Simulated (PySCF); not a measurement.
# Static response to an electric field

Species: C4H6N2O.
Cartesian coordinates in Å at the GFN2-xTB level; atoms count from 1:
```
atom  x, y, z in Å
C1    -1.741   -0.333   -0.620
C2    -0.928   -0.268    0.676
C3     0.440    0.225    0.399
N4     0.870    1.443    0.452
N5     2.166    1.427    0.078
C6     2.460    0.202   -0.183
O7     1.416   -0.625   -0.003
H8    -1.274   -1.011   -1.331
H9    -2.746   -0.690   -0.409
H10   -1.808    0.654   -1.069
H11   -1.400    0.420    1.377
H12   -0.863   -1.260    1.124
H13    3.403   -0.184   -0.508
```

Level: wB97X-D/def2-SVPD (PySCF), static field, nuclei fixed, core orbitals frozen in the response. The polarisability tensor in these axes (au):

```
x   75.69  4.33 -3.26
y    4.33 58.29  1.93
z   -3.26  1.93 48.49
```

Task: What are the eigenvalues, a third of the trace, and Δα (Δα² = ½Σ(αi − αj)² over the three pairs)?

Result: Principal values 47.53, 57.97 and 76.98 au; mean 60.82 au = 9.01 Å³ = 10.03 × 10⁻⁴⁰ C²·m²/J; Δα = 25.86 au (43 % of the mean).

Task: What is the dipole moment, and where does it point?

Result: (-1.10, -3.39, -0.41) D, 3.58 D in size, pointing from the negative to the positive side. Measured along this direction, the outermost atoms are N5 at the negative end and H9 and H8 at the positive end.

Task: What are the principal values of the traceless quadrupole moment, Θ = ½Σq(3rr − r²1), about the centre of nuclear charge?

Result: -11.06, 0.72, 10.34 D·Å. The values depend on the origin, since the dipole doesn't vanish. The electronic extent ⟨r²⟩ about the same centre is 712 bohr², a root-mean-square distance of 1.96 Å for the 52 electrons.

Task: Refractivity n − 1 of an ideal gas of it at 350 K and 1 atm, from the electronic α?

Result: N = p/kT = 2.0968 × 10¹⁹ cm⁻³, so n − 1 = 2π × N × 9.01 × 10⁻²⁴ cm³ = 1187 × 10⁻⁶ at long wavelengths.

Task: Give the principal axes and the span of the nuclei along them.

Result: Largest value along (0.97, 0.22, -0.10), where the nuclei span 6.09 Å; middle along (-0.18, 0.95, 0.26), 2.39 Å; least along (0.15, -0.23, 0.96), 2.69 Å. The strongest response lies along the longest span, while the other two are in reverse order.

Task: Find the Langevin capture rate constant for NH4+ (18.034 u) meeting this molecule (98.048 u), k = 2.342 × 10⁻⁹ cm³/s × √(α in Å³ / reduced mass in u).

Result: The reduced mass is 15.23 u, so k = 1.80 × 10⁻⁹ cm³/s. The formula leaves out the permanent dipole, which adds to the capture rate.

Task: Sum over states: ᾱ = Σ f/ω², ω in Eh. What share falls to these 8 lowest TDDFT singlets (eV, f)? 5.88, 0.0001; 6.83, 0.2416; 6.93, 0.0162; 7.51, 0.0003; 7.85, 0.0464; 7.96, 0.0046; 8.21, 0.0265; 8.55, 0.0003.

Result: They add up to 5.00 au, 8.2 % of the 60.82 au; the largest single term is 3.84 au, from the state at 6.83 eV. Terms in order: 0.00, 3.84, 0.25, 0.00, 0.56, 0.05, 0.29, 0.00 au. Higher excitations give the rest. The strengths listed sum to 0.336.

The structure is a single GFN2-xTB conformer in the gas phase; no vibrational or solvent corrections.

Note: wB97X-D ran without an empirical dispersion term, which enters the total energy and its gradient alone.

The TDDFT wB97X-D/def2-SVPD run behind this (13 atoms in its input) took 66 s (wall time) on one thread (processor not recorded).
